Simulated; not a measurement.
Values are calculated unless marked as measured or tabulated.
Ionisation ladder of iodine, from I22+ to I43+. Each ion is in the ground configuration listed by NIST, and IE = E(next ion) - E(this ion). Code: a radial shooting solver on a logarithmic mesh with Libxc functionals. Model: scalar-relativistic Kohn-Sham, exchange-only LDA, spin-polarised, spherical densities, point nucleus; open shells are filled with parallel spins first (spin-orbit coupling, left out, can overturn this in heavy ions).

species      configuration  E (hartree)  IE, Delta-SCF (eV)  -e(HOMO) (eV)     HOMO  IE, NIST (eV)       kind  error (eV)
I22+     [Ar] 3d10 4s2 4p1  -6891.18790              673.65         657.89    4p up            683     theory        -9.4
I23+         [Ar] 3d10 4s2  -6866.43186              766.05         750.75       4s            762     theory        +4.0
I24+         [Ar] 3d10 4s1  -6838.28019              803.33         787.81    4s up          800.8  semi-emp.        +2.5
I25+             [Ar] 3d10  -6808.75821              1399.2         1361.4       3d           1397     theory        +2.2
I26+              [Ar] 3d9  -6757.33801              1476.7         1438.2  3d down           1472     theory        +4.7
I27+              [Ar] 3d8  -6703.07092              1555.4         1516.3  3d down           1553     theory        +2.4
I28+              [Ar] 3d7  -6645.91143              1635.2         1595.6  3d down           1639     theory        -3.8
I29+              [Ar] 3d6  -6585.81782              1716.1         1676.0  3d down           1720     theory        -3.9
I30+              [Ar] 3d5  -6522.75370              1822.3         1780.4    3d up           1812     theory       +10.3
I31+              [Ar] 3d4  -6455.78722              1907.9         1865.4    3d up           1911     theory        -3.1
I32+              [Ar] 3d3  -6385.67278              1994.8         1951.7    3d up           1999     theory        -4.2
I33+              [Ar] 3d2  -6312.36702              2082.7         2039.1    3d up           2093     theory       -10.3
I34+              [Ar] 3d1  -6235.83050              2171.5         2127.5    3d up           2181     theory        -9.5
I35+                  [Ar]  -6156.02932              2452.3         2413.6       3p           2431     theory       +21.3
I36+          [Ne] 3s2 3p5  -6065.90775              2531.4         2492.8  3p down           2510     theory       +21.4
I37+          [Ne] 3s2 3p4  -5972.88204              2609.4         2571.5  3p down           2598     theory       +11.4
I38+          [Ne] 3s2 3p3  -5876.98775              2712.7         2672.5    3p up           2680     theory       +32.7
I39+          [Ne] 3s2 3p2  -5777.29688              2794.6         2754.5    3p up           2836     theory       -41.4
I40+          [Ne] 3s2 3p1  -5674.59885              2875.4         2836.0    3p up           2926     theory       -50.6
I41+              [Ne] 3s2  -5568.92999              3101.1         3066.7       3s           3096     theory        +5.1
I42+              [Ne] 3s1  -5454.96662              3189.3         3154.4    3s up         3185.5  semi-emp.        +3.8
I43+                  [Ne]  -5337.76345              7435.2         7326.3       2p           7337     theory       +98.2

Reference values: NIST Atomic Spectra Database (exp. = measured, semi-emp. = semi-empirical, theory = theoretical value adopted there). The ionisation energy per charge of the ion left behind rises most, in proportion, at I43+ ([Ne]), from 74.169 to 168.98 eV. Open shells are spherical and high-spin; term and fine-structure splittings are not resolved. Spin-orbit splitting is averaged out at the scalar-relativistic level.

Run times: 23 timed runs behind this took 0.07 to 0.26 s of wall time each (median 0.16 s), on one thread (processor not recorded).
